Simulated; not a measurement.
Species: Th+. Configuration: [Rn] 6d1 7s2.

Calculated with a radial shooting solver on a logarithmic mesh with Libxc functionals: scalar-relativistic Kohn-Sham, PBEsol, spin-unpolarised, spherical densities, point nucleus.

Energy parts (eV):
total: -719491.38
kinetic: 839607.59
electron-nucleus: -1814944.47
Hartree: 268000.27
exchange-correlation: -12154.76

Orbitals (lengths in bohr, moments of r in powers of bohr):
orbital  occ.  eigenvalue (eV)      <r^2>
1s          2        -110035.6  0.0002780
2s          2        -20410.69   0.004168
2p          6        -17075.05   0.003690
3s          2        -5121.079    0.02671
3p          6        -4190.300    0.02844
3d         10        -3357.472    0.02364
4s          2        -1292.864     0.1241
4p          6        -988.6844     0.1443
4d         10        -674.0038     0.1582
4f         14        -337.0089     0.1610
5s          2        -290.7882     0.5428
5p          6        -198.0391     0.6910
5d         10         -98.4120     0.9796
6s          2         -53.4133      2.609
6p          6         -30.6396      3.889
6d          1          -9.5567      9.315
7s          2         -10.1426      15.25

The highest occupied level is 6d at -9.557 eV. The density falls to 0.001 e/bohr^3 at r = 5.09 bohr.

The calculation behind this needed 0.15 s (wall time) on one thread (processor not recorded).
